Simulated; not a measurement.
Reactions of `COC(F)C(F)F`.

Calculated with an electronic-structure code (gas phase, PBE0-D4/def2-TZVP geometries, no zero-point term in ΔE). CBS: MP2 limit from def2 TZ/QZ plus the TZ coupled-cluster correction, frozen cores. This one scheme is used for every species. DFT in def2-TZVPP. For Se outer-core shells are correlated without core-valence functions, which leaves a few kJ/mol of doubt a bond. Scalar relativity is left out up to krypton. Each species was taken in one conformer, which may not be the lowest.

```tsv
reaction	PBE0-D4 (kJ/mol)	ωB97M-V (kJ/mol)	ωB97X-V (kJ/mol)	r2SCAN-D4 (kJ/mol)
`COC(F)C(F)F` + `O[SiH3]` → `FC(F)O[SiH3]` + `COCF`	-8	-7	-9	-9
`COC(F)C(F)F` + `OC(F)(F)F` → `FC(F)OC(F)(F)F` + `COCF`	25	25	23	23
`COC(F)C(F)F` + CH₃OH → `COC(F)OC` + `FCF`	-6	-4	-6	-7
`COC(F)C(F)F` + H₂Se → `COC(F)[SeH]` + `FCF`	29	33	33	31
```

**Question.** Give the CCSD(T)/CBS values in the same order. (Estimate.)

**Answer.** The program gave: -3, 29, -2, 29 kJ/mol.

Largest T1 diagnostic: 0.012, for `FC(F)O[SiH3]`.

Wall times of runs on species here: PBE0-D4/def2-TZVP vibrational analysis (8 runs), 4.5 s to 3.5 min each. They ran on 2 to 8 threads of various AMD EPYC, Arm Neoverse and Intel Xeon processors (where recorded). Some shared hosts; development build.
